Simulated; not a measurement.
Ag(CO)(SeMe) (C2H3AgOSe). The state is a triplet with charge 0. Geometry PBE-D4/def2-SVP.

Cartesian coordinates in Å:
```
Ag -0.635 -0.605 -1.378
C -1.610 -2.481 -1.564
O -2.637 -2.896 -1.945
Se 1.502 0.635 -0.628
C 0.922 1.265 1.129
H -0.114 1.651 1.078
H 1.626 2.036 1.491
H 0.946 0.396 1.818
```

In the def2 sets Ag takes a core potential; there is no spin–orbit coupling. B3LYP takes the VWN-RPA correlation. At PBE0-D4/def2-TZVP a singlet of charge 0 lies 2.44 eV below the triplet, each at its own geometry.

(1) Estimate the α-spin orbital energies around the gap (eV) with PBE-D4/def2-TZVP, r2SCAN-D4/def2-TZVP, B97M-V/def2-TZVP, B3LYP-D4/def2-TZVP, CAM-B3LYP-D4/def2-TZVP.

## Answers

(1) 
```csv
orbital,PBE-D4/def2-TZVP,r2SCAN-D4/def2-TZVP,B97M-V/def2-TZVP,B3LYP-D4/def2-TZVP,CAM-B3LYP-D4/def2-TZVP
HOMO−9,-10.06,-10.46,-10.48,-11.42,-13.18
HOMO−8,-9.72,-10.08,-10.11,-10.84,-12.53
HOMO−7,-8.64,-8.91,-8.93,-9.89,-11.59
HOMO−6,-8.13,-8.36,-8.38,-9.38,-11.07
HOMO−5,-8.06,-8.30,-8.33,-9.34,-11.01
HOMO−4,-7.97,-8.19,-8.23,-9.28,-10.95
HOMO−3,-7.64,-7.97,-7.97,-8.85,-10.55
HOMO−2,-6.90,-7.27,-7.23,-8.03,-9.67
HOMO−1,-6.74,-7.00,-7.00,-7.75,-9.34
HOMO,-3.15,-3.32,-3.00,-3.64,-4.69
LUMO,-2.16,-1.95,-1.99,-1.45,-0.28
LUMO+1,-1.26,-1.02,-1.04,-0.59,0.46
LUMO+2,-1.04,-0.85,-0.87,-0.43,0.93
LUMO+3,-0.30,0.13,-0.23,0.17,1.13
LUMO+4,0.35,0.72,0.51,1.03,2.29
LUMO+5,0.85,1.48,0.92,1.35,2.32
β HOMO,-6.43,-6.66,-6.69,-7.42,-8.98
β LUMO,-5.72,-5.52,-5.57,-5.21,-3.88
```

Wall time of the runs with 8 atoms in the input: PBE-D4/def2-TZVP single point, 4.6 s; B3LYP-D4/def2-TZVP single point, 7 s; CAM-B3LYP-D4/def2-TZVP single point, 10 s; r2SCAN-D4/def2-TZVP single point, 11 s; B97M-V/def2-TZVP single point, 21 s. They ran on 4 threads of Arm Neoverse V1. The times give a sense of scale, and aren't a controlled comparison. The hosts were shared, and the program was a development build.
